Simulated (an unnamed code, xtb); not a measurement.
## Relative energy of two structures of CHCaFSi

We compare a, a singlet given by its coordinates, with b, `F[Si]1=[CH][Ca]1`, a singlet. Both are isolated molecules in the gas phase, relaxed with B3LYP-D3(BJ)/6-311G**.

a (Å):

```yaml
atoms:
  - { symbol: C, position_ang: [-2.2254, -3.2607, -3.1021] }
  - { symbol: Ca, position_ang: [-4.4141, -2.3849, -3.0827] }
  - { symbol: F, position_ang: [-6.1591, -2.3076, -4.0134] }
  - { symbol: Si, position_ang: [-1.7957, -4.1034, -1.7239] }
  - { symbol: H, position_ang: [-0.7473, -4.9250, -1.0579] }
```

Close contacts (Å): C1–Ca2 2.36, C1–Si4 1.67, Ca2–F3 1.98, Ca2–Si4 3.41, Si4–H5 1.49.

b (Å):

```xyz
5

C    -2.8343   -3.5375   -1.8274
Ca   -1.2763   -4.7830   -2.8008
F    -4.5952   -2.2981   -3.8816
Si   -3.3146   -3.2591   -3.4959
H    -3.3014   -3.1308   -0.9283
```

**Question.** Which of the two would you expect CCSD(T)/def2-TZVPP electronic energies to favour?

**Answer.** Structure b; the calculation gives E(b) − E(a) = −19.1 kcal/mol.

How the difference moves with the method:

| level | geometry | E(b) − E(a) (kcal/mol) | departure from the last row (kcal/mol) | job, with rough time for the two |
| --- | --- | --- | --- | --- |
| B3LYP-D3(BJ)/6-311G** | B3LYP-D3(BJ)/6-311G** | −19.6 | −0.5 | optimisation, 83 s |
| HF/def2-TZVPP | B3LYP-D3(BJ)/6-311G** | −22.9 | −3.8 | part of the CCSD(T) run |
| MP2/def2-TZVPP | B3LYP-D3(BJ)/6-311G** | −22.0 | −2.9 | part of the CCSD(T) run |
| CCSD(T)/def2-TZVPP | B3LYP-D3(BJ)/6-311G** | −19.1 |  | single point, 76 s |

None of the levels shown reverses the order. The largest departure from CCSD(T)/def2-TZVPP is that of HF/def2-TZVPP, 3.8 kcal/mol. Levels run at GFN2-xTB geometries aren't shown.

With harmonic frequencies from B3LYP-D3(BJ)/6-311G** (ideal gas, rigid rotor, one conformer each, 298.15 K, 1 atm): on the last row, ΔE + ΔZPE = −16.0 kcal/mol. A mode under 50 cm⁻¹ makes harmonic enthalpies and free energies unreliable, so none is given.

The T1 diagnostic of structures a and b is large, so the coupled-cluster value is less sure. The correlated steps freeze 12 core orbitals; the last core shell of Ca is correlated, in a basis made for valence electrons. Run with the unnamed code; the last row on 2 threads of Arm Neoverse V1 on a shared host.

Timing: 10 timed runs behind this (inputs of 5 atoms), on 2 threads of Arm Neoverse V1. The machines were shared, so the times are rough. The unnamed code was a development build.
